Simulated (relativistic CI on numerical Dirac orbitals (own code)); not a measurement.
## Energy levels of No88+

Computed by Dirac-Coulomb-Breit CI, separate exchange-only KLI orbitals for each configuration, model QED (radiative potential, 1s self-energy scaled to tabulated hydrogen-like ionisation energies), unscaled Slater integrals (own radial code, finite nucleus).

Configurations in the expansion (outside the closed core [Ne]): 3s2 3p2, 3s2 3p 3d, 3s 3p3, 3s2 3d2, 3p4, 3s 3p2 3d, 3p2 3d2, 3s 3p 3d2, 3p3 3d, 3s2 3d 4s, 3s2 3d 4p, 3s2 3p 4s, 3s 3p 3d 4s, 3s2 3p 4p, 3p3 4s, 3s 3p 3d 4p, 3s2 3p 4d, 3s2 3p 4f, 3p3 4p, 3s 3p2 4s, 3p2 3d 4s, 3s 3p2 4p, 3p2 3d 4p, 3s 3p2 4d, 3s 3p2 4f, 3s2 4s2, 3s2 3p 5s, 3s2 4s 4p, 3s2 3p 5p, 3s2 3p 5d, 3s2 3p 5f, 3s2 4p2, 3s2 3p 5g, 3s 3p 4s2, 3s 3p 4s 4p, 3s 3p2 5s. Levels of other configurations are missing.

The lowest level is 3s2 3p2 3P_0, with 67 % of that term; Hund's rules for 3s2 3p2 give 3P with J = 0, in agreement.

| No. | Configuration | Term | J | E (10³ cm⁻¹) | % | Next component (%) | jj configuration (%) |
| --- | --- | --- | --- | --- | --- | --- | --- |
| 1 | 3s2 3p2 | 3P | 0 | 0.0 | 67 | 33 1S | 3p1/2^2 (100) |
| 2 | 3s2 3p2 | 3P | 1 | 14289.4 | 100 |  | 3p1/2 3p3/2 (100) |
| 3 | 3s2 3p2 | 1D | 2 | 14389.4 | 66 | 34 3P | 3p1/2 3p3/2 (100) |
| 4 | 3s 3p3 | 3P° | 2 | 16654.6 | 48 | 23 5S° | 3s 3p3/2 (96) |
| 5 | 3s 3p3 | 1P° | 1 | 16911.4 | 22 | 20 3D° | 3s 3p3/2 (68) |
| 6 | 3s2 3p 3d | 3F° | 2 | 16948.1 | 73 | 19 1D° | 3p1/2 3d3/2 (97) |
| 7 | 3s2 3p 3d | 3D° | 1 | 17618.1 | 35 | 22 1P° | 3p1/2 3d3/2 (68) |
| 8 | 3s 3p2 3d | 3D | 1 | 19379.4 | 48 | 33 5F | 3s 3p1/2^2 3d3/2 (100) |
| 9 | 3s 3p2 3d | 3D | 2 | 19477.1 | 30 | 17 3F | 3s 3p1/2^2 3d3/2 (100) |
| 10 | 3s2 3p 3d | 3P° | 2 | 20067.0 | 47 | 35 3D° | 3p1/2 3d5/2 (99) |
| 11 | 3s2 3p 3d | 3F° | 3 | 20099.6 | 47 | 31 1F° | 3p1/2 3d5/2 (100) |
| 12 | 3s 3p2 3d | 3D | 3 | 22444.7 | 39 | 16 5D | 3s 3p1/2^2 3d5/2 (100) |
| 13 | 3s 3p2 3d | 3D | 2 | 22629.6 | 26 | 25 3F | 3s 3p1/2^2 3d5/2 (100) |
| 14 | 3s2 3p2 | 3P | 2 | 28789.4 | 65 | 34 1D | 3p3/2^2 (99) |
| 15 | 3s2 3p2 | 1S | 0 | 29037.8 | 66 | 32 3P | 3p3/2^2 (99) |
| 16 | 3s 3p3 | 3D° | 2 | 30788.9 | 49 | 43 5S° | 3s 3p1/2 3p3/2^2 (93) |
| 17 | 3s 3p3 | 3D° | 3 | 31035.0 | 94 | 3 3s2 3p 3d 3F° | 3s 3p1/2 3p3/2^2 (94) |
| 18 | 3s 3p3 | 3P° | 0 | 31119.2 | 75 | 24 3s2 3p 3d 3P° | 3s 3p1/2 3p3/2^2 (75) |
| 19 | 3s 3p3 | 1D° | 2 | 31264.3 | 43 | 21 3s2 3p 3d 3D° | 3s 3p1/2 3p3/2^2 (57) |
| 20 | 3s 3p3 | 3P° | 1 | 31308.6 | 22 | 20 3s2 3p 3d 3P° | 3s 3p1/2 3p3/2^2 (65) |
| 21 | 3s 3p3 | 3P° | 1 | 31512.5 | 35 | 26 3S° | 3s 3p1/2 3p3/2^2 (99) |
| 22 | 3s2 3p 3d | 3F° | 3 | 31716.9 | 49 | 38 1F° | 3p3/2 3d3/2 (95) |
| 23 | 3s2 3p 3d | 3P° | 0 | 31871.8 | 75 | 24 3s 3p3 3P° | 3p3/2 3d3/2 (75) |
| 24 | 3s2 3p 3d | 3P° | 1 | 31877.4 | 35 | 26 3D° | 3p3/2 3d3/2 (65) |
| 25 | 3s 3p3 | 1D° | 2 | 31906.0 | 33 | 28 3s2 3p 3d 3D° | 3p3/2 3d3/2 (51) |
| 26 | 3s 3p2 3d | 5F | 2 | 33317.4 | 36 | 22 3F | 3s 3p1/2 3p3/2 3d3/2 (89) |
| 27 | 3s 3p2 3d | 5D | 0 | 33372.1 | 77 | 17 3P | 3s 3p1/2 3p3/2 3d3/2 (97) |
| 28 | 3s 3p2 3d | 5D | 1 | 33397.5 | 48 | 24 5F | 3s 3p1/2 3p3/2 3d3/2 (100) |
| 29 | 3s 3p2 3d | 5F | 3 | 33471.2 | 39 | 36 3F | 3s 3p1/2 3p3/2 3d3/2 (99) |
| 30 | 3s 3p2 3d | 3G | 4 | 33688.1 | 33 | 27 3F | 3s 3p1/2 3p3/2 3d3/2 (99) |
| 31 | 3p4 | 3P | 2 | 33710.4 | 32 | 16 1D | 3s 3p1/2 3p3/2 3d3/2 (50) |
| 32 | 3s 3p2 3d | 3F | 2 | 33831.4 | 48 | 12 3s2 3d2 3F | 3s 3p1/2 3p3/2 3d3/2 (82) |
| 33 | 3p4 | 1S | 0 | 33907.6 | 35 | 24 3s 3p2 3d 3P | 3p3/2^2 (53) |
| 34 | 3s 3p2 3d | 3D | 3 | 33966.1 | 27 | 24 1F | 3s 3p1/2 3p3/2 3d3/2 (99) |
| 35 | 3s 3p2 3d | 3P | 1 | 34033.0 | 23 | 18 3D | 3s 3p1/2 3p3/2 3d3/2 (99) |
| 36 | 3s 3p2 3d | 3G | 3 | 34058.4 | 30 | 26 3F | 3s 3p1/2 3p3/2 3d3/2 (99) |
| 37 | 3s 3p2 3d | 3D | 1 | 34074.7 | 43 | 16 5P | 3s 3p1/2 3p3/2 3d3/2 (100) |
| 38 | 3s 3p2 3d | 3D | 2 | 34135.2 | 25 | 13 3p4 3P | 3s 3p1/2 3p3/2 3d3/2 (80) |
| 39 | 3s2 3p 3d | 3F° | 4 | 34285.6 | 99 |  | 3p3/2 3d5/2 (99) |
| 40 | 3s2 3d2 | 3F | 2 | 34383.7 | 22 | 21 3s 3p2 3d 3F | 3s 3p1/2 3p3/2 3d3/2 (49) |
| 41 | 3s2 3p 3d | 1D° | 2 | 34421.0 | 44 | 43 3P° | 3p3/2 3d5/2 (99) |
| 42 | 3s 3p2 3d | 3D | 1 | 34448.1 | 36 | 27 1P | 3s 3p1/2 3p3/2 3d3/2 (99) |
| 43 | 3s2 3d2 | 3P | 0 | 34485.2 | 25 | 24 3p4 1S | 3d3/2^2 (38) |
| 44 | 3s2 3p 3d | 3D° | 3 | 34650.3 | 67 | 30 1F° | 3p3/2 3d5/2 (98) |
| 45 | 3s2 3p 3d | 1P° | 1 | 34794.6 | 61 | 28 3P° | 3p3/2 3d5/2 (99) |
| 46 | 3s2 3d2 | 3F | 2 | 34865.2 | 32 | 17 3s 3p2 3d 3F | 3s 3p1/2 3p3/2 3d3/2 (48) |
| 47 | 3s2 3d2 | 3P | 0 | 35179.5 | 34 | 33 3s 3p2 3d 3P | 3d3/2^2 (54) |
| 48 | 3s 3p 3d2 | 5G° | 2 | 36066.9 | 33 | 26 3F° | 3s 3p1/2 3d3/2^2 (73) |
| 49 | 3s 3p2 3d | 5D | 4 | 36234.9 | 46 | 35 5F | 3s 3p1/2 3p3/2 3d5/2 (99) |
| 50 | 3p3 3d | 3P° | 0 | 36329.4 | 42 | 21 3s 3p 3d2 3P° | 3p3/2 3d3/2 (64) |
| 51 | 3s 3p 3d2 | 3G° | 3 | 36353.3 | 21 | 17 3F° | 3s 3p1/2 3d3/2^2 (72) |
| 52 | 3s 3p 3d2 | 5G° | 2 | 36379.8 | 20 | 18 3p3 3d 3D° | 3p3/2 3d3/2 (54) |
| 53 | 3p3 3d | 3D° | 1 | 36443.3 | 29 | 22 3P° | 3p3/2 3d3/2 (81) |
| 54 | 3s 3p2 3d | 3P | 2 | 36494.0 | 33 | 17 5P | 3s 3p1/2 3p3/2 3d5/2 (96) |
| 55 | 3s 3p2 3d | 3G | 5 | 36514.4 | 64 | 35 5F | 3s 3p1/2 3p3/2 3d5/2 (100) |
| 56 | 3p3 3d | 3F° | 3 | 36585.8 | 19 | 16 1F° | 3p3/2 3d3/2 (71) |
| 57 | 3s 3p2 3d | 3F | 3 | 36607.6 | 37 | 34 5P | 3s 3p1/2 3p3/2 3d5/2 (99) |
| 58 | 3s 3p2 3d | 3D | 3 | 36734.6 | 61 | 11 1F | 3s 3p1/2 3p3/2 3d5/2 (95) |
| 59 | 3s 3p2 3d | 3P | 1 | 36772.5 | 32 | 30 3D | 3s 3p1/2 3p3/2 3d5/2 (99) |
| 60 | 3s 3p2 3d | 3F | 4 | 36790.3 | 42 | 32 1G | 3s 3p1/2 3p3/2 3d5/2 (95) |
| 61 | 3s 3p2 3d | 1D | 2 | 36837.9 | 34 | 23 3P | 3s 3p1/2 3p3/2 3d5/2 (97) |
| 62 | 3s 3p2 3d | 3D | 3 | 36896.9 | 35 | 18 3s2 3d2 3F | 3s 3p1/2 3p3/2 3d5/2 (81) |
| 63 | 3s 3p 3d2 | 3D° | 1 | 36897.7 | 33 | 21 5F° | 3s 3p1/2 3d3/2^2 (97) |
| 64 | 3s 3p 3d2 | 3P° | 0 | 36921.6 | 34 | 29 5D° | 3s 3p1/2 3d3/2^2 (65) |
| 65 | 3s 3p2 3d | 3F | 4 | 36924.8 | 52 | 21 3G | 3s 3p1/2 3p3/2 3d5/2 (83) |
| 66 | 3s 3p2 3d | 3D | 1 | 36957.1 | 27 | 25 3P | 3s 3p1/2 3p3/2 3d5/2 (81) |
| 67 | 3s 3p 3d2 | 3P° | 1 | 37001.3 | 22 | 21 3D° | 3s 3p1/2 3d3/2^2 (83) |
| 68 | 3s 3p 3d2 | 3D° | 2 | 37050.1 | 24 | 13 5F° | 3s 3p1/2 3d3/2^2 (81) |
| 69 | 3s 3p2 3d | 3P | 2 | 37100.3 | 20 | 17 3D | 3s 3p1/2 3p3/2 3d5/2 (68) |
| 70 | 3s 3p2 3d | 1F | 3 | 37122.0 | 29 | 28 3F | 3s 3p1/2 3p3/2 3d5/2 (81) |

Energies count from the lowest computed level; ° marks odd parity. Filled j subshells are mostly left out of the jj labels.

The mean weight of the leading LS term, summed over parents, in these 70 levels is 43 %, and that of the leading jj configuration (from the same eigenvectors) 85 %, so jj coupling describes them better and the LS labels are nominal.

At this charge energies of transitions that change n are usually good to better than 1 %, and those within a shell (Δn = 0) to a few per cent.

LS names give the leading component of a level, which can be under half, so a name can repeat, a term be missing and a line seem to break the LS rules.

Timing: the calculation behind this took 2.9 s of wall time on one thread (processor not recorded).
